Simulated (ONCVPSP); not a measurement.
Pt (Z = 78): ONCV pseudisation with PBE, scalar-relativistic reference atom.

| Property | Result |
| --- | --- |
| Element | Pt |
| Generator | ONCVPSP 4.0.1 |
| Type | optimised norm-conserving Vanderbilt (ONCV) |
| Functional | PBE |
| Relativity | scalar-relativistic |
| Frozen core | [Xe] 4f14 |
| Valence charge | 10 |
| Reference configuration | 5d9 6s0.5 (charge +0.5) |
| Partial waves | 6s: rc 1.85 bohr, ncon 4, nbas 7, qcut 4.5 1/bohr, 3 projectors, debl 0.9 Ha; p scattering state at 0.34 Ha: rc 2.10 bohr, ncon 3, nbas 8, qcut 3.3 1/bohr, 1 projector; 5d: rc 2.10 bohr, ncon 3, nbas 8, qcut 8 1/bohr, 2 projectors, debl 1.9 Ha |
| Local potential | polynomial inside 1.40 bohr (lpopt 5, dvloc0 1 Ha) |
| Core correction | polynomial model core, fcfact 0.7 |

All-electron outer shells of the reference configuration (PBE, scalar-relativistic, ld1.x):

```
shell  level (eV)  outermost node (bohr)  outermost maximum (bohr)
   5p      -60.01                   0.53                      0.98
   5d      -10.08                   0.57                      1.26
   6s       -9.16                   1.14                      2.35
```

**Question.** Does this generation succeed?

**Answer.** No. ONCVPSP 4.0.1 stopped with "optimize: ERROR ps0norm > uunorm, code will stop": the continuity conditions at rc already need more norm inside rc than the all-electron wave has, so norm conservation cannot be met. It happened in the s channel.

Run time: the ONCVPSP run behind this lasted 0.43 s of wall time on one thread (processor not recorded).
